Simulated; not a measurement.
Several starts with the same atoms were relaxed. C2H12Si3, drawn as C[SiH2]C([SiH3])[SiH3]. Multiplicity 1 throughout.

Atoms are numbered as in this geometry, which each start damages in one way:

```xyz
17

C      2.2453    -1.1026    -0.2709
Si     1.2237     0.3944     0.1805
C     -0.5241     0.2066    -0.4580
Si    -1.4622     1.7956    -0.1700
Si    -1.3881    -1.1917     0.4319
H      2.2131    -1.2537    -1.3693
H      3.2948    -0.9418     0.0500
H      1.8389    -1.9997     0.2389
H      1.8345     1.5831    -0.4327
H      1.2061     0.5599     1.6416
H     -0.4975    -0.0091    -1.5457
H     -0.7915     2.8959    -0.8782
H     -2.8343     1.6540    -0.6795
H     -1.5021     2.0918     1.2701
H     -2.7761    -1.2900    -0.0434
H     -0.6967    -2.4591     0.1551
H     -1.3838    -0.9337     1.8797
```
Charge 0, spin multiplicity 1.

Calculation: PBE/def2-TZVP, restricted as run.

ΔE is the electronic energy of the final structure above the lowest one found. Bonds are judged by distance (1.2 times the sum of covalent radii, 1.32 for bridging hydrogen, 1.5 where pieces are held stiffly; atoms across a flat four-ring of two O, N, S or halogen bridges, and doubly bridged s-block atoms, are not joined). These are local relaxations, not a global search.

```tsv
	start	first stationary point	final structure	point group	ΔE (kcal/mol)
A	positions of C1 and Si4 exchanged	minimum	…	C1	…
B	bond C3-Si4 stretched by 0.5 A	minimum	same bonds	C1	4.0
C	all coordinates scaled by 1.40	minimum	same bonds	C1	4.0
D	all coordinates scaled by 0.85	minimum	same bonds	C1	4.0
E	bond C3-H11 stretched by 0.9 A	minimum	same bonds	C1	4.0
F	positions of C3 and Si4 exchanged	minimum	C[SiH2][Si@H](C)[SiH3]	C1	0.0
```

### Question
Estimate the withheld entries.

### Answer

- A, ΔE (kcal/mol): 16.6
- A, final structure: C[C@H]([SiH3])[SiH2][SiH3]
